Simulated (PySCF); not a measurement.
## ZnMe2(NMe3)2: computed shieldings and shifts

ZnMe2(NMe3)2, C8H24N2Zn.

Cartesian coordinates in Å; atom numbers follow the order of the lines, from 1:
```xyz
35

Zn    0.8735    0.0007    0.6501
C     0.2264   -0.0316    2.5501
H     0.4017   -1.0129    3.0289
H    -0.8509    0.1818    2.6811
H     0.7658    0.6993    3.1790
C     2.5145    0.0373   -0.5063
H     3.0339    1.0121   -0.4543
H     2.3297   -0.1522   -1.5802
H     3.2621   -0.7095   -0.1842
N    -0.2944    1.8284   -0.2039
C    -1.7243    1.7092    0.0052
C     0.2666    2.8744    0.6370
C     0.0251    2.0628   -1.6006
H    -2.2609    2.6532   -0.2229
H    -1.9238    1.4333    1.0502
H    -2.1347    0.9224   -0.6446
H     0.0419    2.6624    1.6913
H     1.3598    2.8966    0.5182
H    -0.1389    3.8735    0.3766
H     1.1150    2.0932   -1.7303
H    -0.3639    1.2422   -2.2195
H    -0.4081    3.0151   -1.9699
N    -0.2772   -1.8318   -0.2223
C    -1.5230   -2.0700    0.4838
C    -0.4863   -1.7214   -1.6522
C     0.6937   -2.8710    0.0825
H    -1.9912   -3.0300    0.1832
H    -2.2354   -1.2590    0.2779
H    -1.3369   -2.0883    1.5657
H    -1.2267   -0.9362   -1.8643
H     0.4575   -1.4489   -2.1455
H    -0.8590   -2.6681   -2.0955
H     1.6369   -2.6620   -0.4405
H     0.8971   -2.8801    1.1634
H     0.3301   -3.8749   -0.2183
```

GIAO calculations in PySCF 2.14 on the PBE0-D3(BJ)/def2-SVP structure: isolated species, non-relativistic, equivalent atoms averaged; basis pcSseg-1 (pcSseg-2 on Zn).

(1) Give the isotropic shieldings (ppm) with B3LYP, PBE, PBE0.

(2) And the chemical shifts, against references computed in the same way?

(3) Which part of the shielding of Zn1 depends on the functional?

Answers

(1) 
| atoms | environment | B3LYP | PBE | PBE0 |
| --- | --- | --- | --- | --- |
| Zn1 | Zn bonded to 2 C, 2 N | 1431 | 1352 | 1449 |
| N10/N23 | nitrogen bonded to 3 C, Zn | 217.3 | 214.1 | 225.8 |
| C11/C12/C13/C24/C25/C26 | carbon bonded to N, 3 H | 131.3 | 131.4 | 137.3 |
| C2/C6 | carbon bonded to Zn, 3 H | 197.9 | 198.4 | 203.4 |
| H14/H15/H16/H17/H18/H19/H20/H21/H22/H27/H28/H29/H30/H31/H32/H33/H34/H35 | hydrogen on a carbon bonded to N | 29.25 | 29.03 | 29.14 |
| H3/H4/H5/H7/H8/H9 | hydrogen on a carbon bonded to Zn | 32.41 | 32.14 | 32.33 |
| HOMO–LUMO gap (eV) | – | 6.10 | 4.59 | 6.62 |

(2) 
```csv
atoms,"nucleus, reference",B3LYP,PBE,PBE0
N10/N23,"15N, NH3",46.2,50.9,39.9
C11/C12/C13/C24/C25/C26,"13C, TMS",47.9,48.6,47.1
C2/C6,"13C, TMS",-18.6,-18.4,-19.0
H14/H15/H16/H17/H18/H19/H20/H21/H22/H27/H28/H29/H30/H31/H32/H33/H34/H35,"1H, TMS",2.14,2.17,2.12
H3/H4/H5/H7/H8/H9,"1H, TMS",-1.03,-0.94,-1.06
```

(3) Diamagnetic: B3LYP 2532, PBE 2533, PBE0 2532 ppm; paramagnetic: B3LYP -1101, PBE -1181, PBE0 -1084 ppm. The diamagnetic part, set mainly by inner electrons, hardly moves; the paramagnetic part goes with low-lying magnetically allowed excitations and carries the spread.

Experimental scales use liquid or dissolved standards, which lie at an offset from isolated NH3 (liquid NH3: subtract about 20 ppm).

Wall-clock times with 35 atoms in the input: B3LYP/pcSseg-1 Zn:pcSseg-2 NMR shielding, 2.2 min; PBE0/pcSseg-1 Zn:pcSseg-2 NMR shielding, 2.7 min; PBE/pcSseg-1 Zn:pcSseg-2 NMR shielding, 3 min. They ran on 2 threads of Intel Xeon Platinum 8259CL. The times give a sense of scale, and aren't a controlled comparison. The hosts were shared with other jobs.
